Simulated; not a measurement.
Reactions of `CC1OB1O`.

Computed with an electronic-structure code on PBE0-D4/def2-TZVP structures; ΔE is electronic, products minus reactants. CCSD(T)/CBS adds triple-zeta CCSD(T) − MP2 to the extrapolated MP2 energy (def2 sets, frozen cores). This one scheme is used for every species, atoms too. DFT in def2-TZVPP. No spin–orbit coupling; open shells (•) take unrestricted orbitals. Spin–orbit coupling would lower the free atoms: a little for B, C, O. Each species was taken in one conformer, which may not be the lowest. Close contacts that the SMILES don't draw, and that count in the energies: O···B 1.73 Å in `BC(=O)CO`.

```
                                     reaction  B97M-V (eV)  PBE0-D4 (eV)  ωB97X-V (eV)  PBE-D4 (eV)  CCSD(T)/CBS(def2) (eV)
                        `CC1OB1O` → `BOC1CO1`         2.22          2.14          2.03         2.14                    2.17
                       `CC1OB1O` → `CB(O)C=O`         0.23          0.24          0.17         0.21                    0.14
                        `CC1OB1O` → `B1COCO1`         0.99          0.84          0.75         0.91                    0.86
              `CC1OB1O` + H₂ → `CC1BO1` + H₂O         1.03          0.96          0.95         0.99                    0.91
`CC1OB1O` + `OC(O)Cl` → `COC(O)Cl` + `OB1CO1`         0.55          0.58          0.53         0.57                    0.58
                       `CC1OB1O` → `BC(=O)CO`         2.82          2.69          2.63         2.62                    2.72
                         `CC1OB1O` → `CBOC=O`         0.22          0.25          0.16         0.24                    0.22
     `CC1OB1O` → `[CH2]` (triplet) + `OB1CO1`         4.67          4.63          4.76         4.73                    4.65
    `CC1OB1O` + `O=CCO` → `COCC=O` + `OB1CO1`         0.72          0.75          0.68         0.76                    0.72
          `CC1OB1O` → B• + 2 C• + 5 H• + 2 O•        43.91         44.00         43.77        45.08                   43.65
```

Largest T1 diagnostic: 0.015, for `CBOC=O`.

Wall-clock times of runs on species here (2 to 11 atoms): PBE-D4/def2-TZVPP single point (15 runs), 0.1 to 3.6 s each; PBE0-D4/def2-TZVPP single point (15 runs), 0.05 to 3.9 s each; wB97X-V/def2-TZVPP single point (15 runs), 0.15 to 12 s each; PBE0-D4/def2-TZVP relaxation (15 runs), 0.15 to 45 s each; CCSD(T)/def2-TZVPP single point (15 runs), 0.1 s to 3.3 min each; PBE0-D4/def2-TZVP vibrational analysis (15 runs), 0.15 s to 3.2 min each. They ran on 2 to 4 threads of various AMD EPYC, Arm Neoverse and Intel Xeon processors (where recorded). Some hosts were shared with other jobs. The program was a development build.
